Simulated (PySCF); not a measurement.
Work out the structure from these simulated measurements.

Formula: C7H10F3InO2.

| Item | Value |
| --- | --- |
| 1H NMR | chemical shifts (computed TMS as zero) by class: 5.58 (1 H), 2.02 (3 H), 0.12 (6 H) ppm [GIAO KT2/pcSseg-1 (def2-TZVP on In)] |
| Rotational structure | rotational constants A, B, C: 0.774, 0.352, 0.292 GHz [PBE0-D3(BJ)/def2-SVP] |
| Triplet | lowest triplet excitation (Tamm–Dancoff): 2.90 eV [TDA PBE0/def2-SVPD] |
| NMR, other nuclei | isotropic shieldings of nuclei other than C and H, by class: -28 (1 O), 30 (1 O), 255 (3 F) ppm [GIAO KT2/pcSseg-1 (def2-TZVP on In)] |
| 13C NMR | chemical shifts (computed TMS as zero) by class: 187.2 (1 C), 167.3 (1 C), 122.8 (1 C), 92.2 (1 C), 29.6 (1 C), -5.7 (2 C) ppm [GIAO KT2/pcSseg-1 (def2-TZVP on In)] |
| Polarisability | 130.7 au [PBE0/def2-SVPD] |
| Dipole | 3.04 D [PBE0/def2-SVPD] |

Electronic properties: PySCF, gas phase, density fitting. Levels stand in brackets. NMR shifts are as computed; neighbouring signals can stand in another order in a measured spectrum. The structure is a single PBE0-D3(BJ)/def2-SVP conformer in the gas phase; no vibrational or solvent corrections. Atoms past krypton carry effective core potentials; spin–orbit coupling is left out. NMR classes are plain means over equivalent atoms (diastereotopic ones count apart unless rotation or inversion swaps them), as if these changed places fast.

Question: Propose a structure and show how it fits.

Answer: 7 carbons fall into 6 classes; from least to most shielded: carbon bonded to 2 C and O (187.2 ppm), carbon bonded to 2 C and O (167.3 ppm), carbon bonded to C and 3 F (122.8 ppm), carbon bonded to 2 C and H (92.2 ppm), carbon bonded to C and 3 H (29.6 ppm), carbon bonded to In and 3 H (-5.7 ppm, 2 C). Hydrogen classes from least to most shielded: 1 H on a carbon bonded to 2 C and H (5.58 ppm), 3 H on a carbon bonded to C and 3 H (2.02 ppm), 6 H on 2 like atoms (carbon bonded to In and 3 H) (0.12 ppm). The other shieldings belong to: -28 ppm, oxygen bonded to C and In; 30 ppm, oxygen bonded to C and In; 255 ppm, fluorine bonded to C. By its constants the optimised geometry is an asymmetric top. Structure: InMe2(tfac), `CC1=CC(=[O]->[In]([CH3])([CH3])[O]1)C(F)(F)F`. The assignments are read from this structure; whether some other isomer fits the data as well wasn't checked. NMR values of atoms bound to In lack the spin–orbit term that these neighbours bring.

Wall times with 23 atoms in the input: KT2/pcSseg-1 In:def2-TZVP NMR shielding, 46 s; TDDFT PBE0/def2-SVPD, 74 s; PBE0-D3(BJ)/def2-SVP geometry optimisation, 6.2 min. They ran on 2 threads of AMD EPYC 9R45. Each time covers all that its run computed. The hosts were shared with other jobs.
